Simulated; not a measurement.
A nudged elastic band was laid between two geometries of FGeH3 (5 atoms, charge 0, multiplicity 1).

Computed with RKS PBE-D4/def2-SVP.

```json
{
  "movable images": "7",
  "climbing image": "yes",
  "spring": "5.0 eV/Å²",
  "optimiser": "quadratic models (default)",
  "start path": "through a guess of the saddle point",
  "force threshold": "0.05 eV/Å",
  "iteration limit": "60",
  "end points": "relaxed"
}
```

First end point:

```xyz
5
Properties=species:S:1:pos:R:3
Ge 0.283 0.048 0.200
H 0.246 -0.013 1.748
H 1.729 -0.013 -0.351
H -0.499 1.266 -0.353
F -0.544 -1.394 -0.384
```

Last end point:

```xyz
5
Properties=species:S:1:pos:R:3
Ge 0.130 0.045 -0.883
H 1.000 0.299 1.250
H 1.576 -0.077 0.871
H -0.696 1.051 0.104
F -0.796 -1.424 -0.482
```

(1) What changes between the two ends?

(2) Give the energies along the band, and the barrier.

(3) What is the geometry of the highest image?

(4) What are the harmonic wavenumbers there?

Results:

(1) Bonds broken: Ge1–H2, Ge1–H3. Bonds formed: H2–H3. FGeH3 becomes FGeH + H2.

(2) The forces met the threshold. The highest image is number 5 of 0 to 8, 52.2 kcal/mol above the first end and 24.9 kcal/mol above the last; the last end lies 27.3 kcal/mol above the first. A vibrational analysis at the climbing image gives one clearly imaginary mode, 1021i cm⁻¹: a first-order saddle point. The orbitals stay closed-shell, which can raise the energy where a bond breaks towards radicals; this wasn't checked here.

```csv
image,path coordinate (Å),energy (kcal/mol),Ge1–H2 (Å),Ge1–H3 (Å),H2–H3 (Å)
0,0.00,0.0,1.55,1.55,2.57
1,0.26,2.8,1.53,1.55,2.37
2,0.52,12.4,1.52,1.53,2.14
3,0.79,28.6,1.55,1.52,1.91
4,1.05,45.4,1.64,1.52,1.68
5,1.31,52.2,1.77,1.56,1.46
6,1.64,42.3,1.89,1.68,1.08
7,1.96,28.5,2.10,1.98,0.81
8,2.29,27.3,2.32,2.28,0.79
```

(3) 
```xyz
5
Properties=species:S:1:pos:R:3:forces:R:3
Ge 0.290 0.023 -0.449 0.02 0.00 -0.02
H 0.563 0.250 1.286 -0.01 0.01 -0.01
H 1.622 -0.127 0.357 0.01 0.00 0.00
H -0.591 1.208 0.030 -0.01 0.03 0.02
F -0.669 -1.461 -0.365 -0.01 -0.03 0.00
```

(4) 1021i, 410, 546, 625, 672, 896, 1397, 2040, 2083 cm⁻¹.

Run time: 78 s on 1 thread of Arm Neoverse V1 (shared host), peak memory 0.11 GiB.
